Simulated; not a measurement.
A set of 12 reactions (ligand exchange), with CCSD(T)/CBS values in kJ/mol:

| reaction | ΔE |
| --- | --- |
| `O[SiH2]S[SiH](Cl)Cl` + `O[SiH3]` → `[SiH3]O[SiH](Cl)Cl` + `O[SiH2]S` | -58.6 |
| `P[Se][SiH2][SeH]` + NH₃ → `N[SiH2][SeH]` + `P[SeH]` | 16.0 |
| `[CH3][Zn][CH2]Cl` + `F[Si](F)(F)S` → `[CH3][Zn][S][Si](F)(F)F` + `CCl` | -147.2 |
| `C[CH](O)[SnH3]` + `NCF` → `FC[NH][SnH3]` + `CCO` | -27.8 |
| `[OH][Mg][O][SiH3]` + H–F → `[OH][Mg][F]` + `O[SiH3]` | -17.0 |
| `F/C=[CH]\[GeH2][F]` + `BCS` → `BC[S][GeH2][F]` + `C=CF` | -59.0 |
| `FC[SiH2][SiH2]F` + `CO[SiH2]S` → `CO[SiH2]S[SiH2]F` + `FC[SiH3]` | -82.2 |
| `[OH][Mg][O][SiH3]` + `NBF` → `FBN[SiH3]` + `[OH][Mg][OH]` | 81.8 |
| `O[SiH2]S[SiH](Cl)Cl` + `[NH2][GeH2][OH]` → `O[SiH2][NH][GeH2][OH]` + `S[SiH](Cl)Cl` | -7.7 |
| `CC[BH][AlH][CH3]` + H₂Se → `CCB[SeH]` + `[CH3][AlH2]` | -131.3 |
| `[SiH3][O][Sn][O][SiH3]` + `[OH][In]([Cl])[O][SiH3]` → `[SiH3][O][In]([Cl])[O][SiH3]` + `[OH][Sn][O][SiH3]` | 4.0 |
| `OBOCF` + `NCS` → `OBNCS` + `OCF` | 8.5 |

Calculated with an electronic-structure code (gas phase, PBE0-D4/def2-TZVP geometries, no zero-point term in ΔE). CCSD(T)/CBS adds triple-zeta CCSD(T) − MP2 to the extrapolated MP2 energy (def2 sets, frozen cores). This one scheme is used for every species. DFT in def2-TZVPP. B3LYP here is the variant with VWN-RPA as its local correlation; programs differ in this. def2 core potentials past Kr. For Ge, In, Mg, Se, Sn outer-core shells are correlated without core-valence functions, which leaves a few kJ/mol of doubt a bond. Scalar relativity is left out up to krypton. Each species was taken in one conformer, which may not be the lowest.

(1) Give the mean, mean absolute and largest difference (level minus CCSD(T)/CBS, kJ/mol) for: r2SCAN-D4, PBE0-D4, B3LYP-D4, ωB97X-V, ωB97M-V, PBE, r2SCAN, PBE0, SCS-MP2/def2-TZVPP, CCSD/def2-TZVPP, MP2/def2-QZVPP, SCS-MP2/def2-QZVPP, HF/CBS(def2), MP2/CBS(def2). (Estimate.)

The largest T1 diagnostic in the set is 0.016, for `[OH][Sn][O][SiH3]` (customary mark 0.02).

CCSD(T)/CBS is a level of theory with its own doubt, and the functionals carry their triple-zeta basis error, so these figures describe this set and don't rank the functionals.

Answers

(1) Computed: 
```json
{"level": "r2SCAN-D4", "mean": "-0.9", "mean absolute": "2.4", "largest": "-9.4"}
{"level": "PBE0-D4", "mean": "1.3", "mean absolute": "4.8", "largest": "10.5"}
{"level": "B3LYP-D4", "mean": "-1.3", "mean absolute": "3.0", "largest": "-10.2"}
{"level": "ωB97X-V", "mean": "-1.3", "mean absolute": "3.0", "largest": "-11.2"}
{"level": "ωB97M-V", "mean": "-1.5", "mean absolute": "2.5", "largest": "-10.0"}
{"level": "PBE", "mean": "2.0", "mean absolute": "7.1", "largest": "17.2"}
{"level": "r2SCAN", "mean": "-1.0", "mean absolute": "2.6", "largest": "-10.1"}
{"level": "PBE0", "mean": "0.9", "mean absolute": "4.3", "largest": "12.2"}
{"level": "SCS-MP2/def2-TZVPP", "mean": "-1.7", "mean absolute": "3.6", "largest": "-6.4"}
{"level": "CCSD/def2-TZVPP", "mean": "-0.8", "mean absolute": "4.2", "largest": "-10.5"}
{"level": "MP2/def2-QZVPP", "mean": "-1.1", "mean absolute": "2.9", "largest": "-9.9"}
{"level": "SCS-MP2/def2-QZVPP", "mean": "-1.7", "mean absolute": "2.7", "largest": "-6.0"}
{"level": "HF/CBS(def2)", "mean": "-6.0", "mean absolute": "12.2", "largest": "-35.2"}
{"level": "MP2/CBS(def2)", "mean": "-0.9", "mean absolute": "3.9", "largest": "-10.7"}
```

Wall-clock times of runs on species here (2 to 15 atoms): PBE0-D4/def2-TZVPP single point (45 runs), 0.15 to 19 s each on 2 to 4 threads, plus one NVIDIA H100 GPU for 5 of the runs; r2SCAN-D4/def2-TZVPP single point (45 runs), 0.5 to 25 s each on 2 to 4 threads, plus one NVIDIA H100 GPU for 5 of the runs; wB97X-V/def2-TZVPP single point (45 runs), 0.4 to 36 s each on 2 to 4 threads, plus one NVIDIA H100 GPU for 5 of the runs; MP2/def2-QZVPP single point (34 runs), 3.5 to 74 s each on 2 to 4 threads, plus one NVIDIA H100 GPU for 5 of the runs; CCSD(T)/def2-QZVPP single point (9 runs), 0.75 s to 6.2 min each on 2 to 4 threads, plus one NVIDIA H100 GPU for one of the runs; PBE0-D4/def2-TZVP vibrational analysis (33 runs), 1.2 s to 7.7 min each on 2 to 4 threads, plus one NVIDIA H100 GPU for 3 of the runs. They ran on various AMD EPYC, Arm Neoverse and Intel Xeon processors (where recorded). Some hosts and some GPUs were shared, and the program was a development build.
